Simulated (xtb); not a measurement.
xtb input (GFN2-xTB):

```bash
xtb mol.xyz --gfn 2 --sp --chrg 1 --uhf 0
```
mol.xyz:
```
5

C     -1.04934839    -0.01000115    -0.04078540
Si     0.75946497     0.00723832     0.02951840
H     -1.40732725    -0.61205719    -0.89091039
H     -1.45130815     1.00896482    -0.15684383
H     -1.47778377    -0.43823725     0.87920906
```

End of the output:

```
         :::::::::::::::::::::::::::::::::::::::::::::::::::::
         ::                     SUMMARY                     ::
         :::::::::::::::::::::::::::::::::::::::::::::::::::::
         :: total energy              -4.905648343607 Eh    ::
         :: gradient norm              0.040282631670 Eh/a0 ::
         :: HOMO-LUMO gap              2.910180344690 eV    ::
         ::.................................................::
         :: SCC energy                -4.974496935594 Eh    ::
         :: -> isotropic ES            0.110076445196 Eh    ::
         :: -> anisotropic ES         -0.013960119057 Eh    ::
         :: -> anisotropic XC         -0.013313087654 Eh    ::
         :: -> dispersion             -0.001197891369 Eh    ::
         :: repulsion energy           0.068848591987 Eh    ::
         :: add. restraining           0.000000000000 Eh    ::
         :: total charge               1.000000000000 e     ::
         :::::::::::::::::::::::::::::::::::::::::::::::::::::

           -------------------------------------------------
          |                Property Printout                |
           -------------------------------------------------

    * Orbital Energies and Occupations

         #    Occupation            Energy/Eh            Energy/eV
      -------------------------------------------------------------
         1        2.0000           -0.9250172             -25.1710
         2        2.0000           -0.7693740             -20.9357
         3        2.0000           -0.6958087             -18.9339
         4        2.0000           -0.6958087             -18.9339
         5        2.0000           -0.6304591             -17.1557 (HOMO)
         6                         -0.5235119             -14.2455 (LUMO)
         7                         -0.5235119             -14.2455
         8                         -0.3982463             -10.8368
         9                         -0.2977696              -8.1027
        10                         -0.2977696              -8.1027
        11                         -0.2721760              -7.4063
        12                         -0.2721760              -7.4063
        13                         -0.0271143              -0.7378
        14                          0.0006617               0.0180
        15                          0.0006617               0.0180
        16                          0.3000277               8.1642
Note: The following floating-point exceptions are signalling: IEEE_DENORMAL
normal termination of xtb
      -------------------------------------------------------------
                  HL-Gap            0.1069472 Eh            2.9102 eV
             Fermi-level           -0.5769855 Eh          -15.7006 eV

     #   Z          covCN         q      C6AA      α(0)
     1   6 C        3.653    -0.221    25.260     7.217
     2  14 Si       0.884     0.669   208.536    31.381
     3   1 H        0.923     0.184     1.184     1.702
     4   1 H        0.923     0.184     1.184     1.702
     5   1 H        0.923     0.184     1.184     1.702

 Mol. C6AA /au·bohr⁶  :        501.207659
 Mol. C8AA /au·bohr⁸  :      25131.359964
 Mol. α(0) /au        :         43.704189

Wiberg/Mayer (AO) data.
largest (>0.10) Wiberg bond orders for each atom

 ---------------------------------------------------------------------------
     #   Z sym  total        # sym  WBO       # sym  WBO       # sym  WBO
 ---------------------------------------------------------------------------
     1   6 C    3.979 --     2 Si   1.324     5 H    0.885     3 H    0.885
                             4 H    0.885
     2  14 Si   1.563 --     1 C    1.324
     3   1 H    0.966 --     1 C    0.885
     4   1 H    0.966 --     1 C    0.885
     5   1 H    0.966 --     1 C    0.885
 ---------------------------------------------------------------------------

Topologies differ in total number of bonds
Writing topology from bond orders to xtbtopo.mol

molecular dipole:
                 x           y           z       tot (Debye)
 q only:       -0.108      -0.001      -0.004
   full:       -0.240      -0.002      -0.009       0.611
molecular quadrupole (traceless):
                xx          xy          yy          xz          yz          zz
 q only:        3.584       0.051      -1.796       0.209       0.002      -1.788
  q+dip:        3.850       0.055      -1.929       0.225       0.002      -1.921
   full:       -0.008      -0.000       0.004      -0.000      -0.000       0.004

           -------------------------------------------------
          | TOTAL ENERGY               -4.905648343607 Eh   |
          | GRADIENT NORM               0.040282631670 Eh/α |
          | HOMO-LUMO GAP               2.910180344690 eV   |
           -------------------------------------------------

------------------------------------------------------------------------
------------------------------------------------------------------------
 total:
 SCF:
```
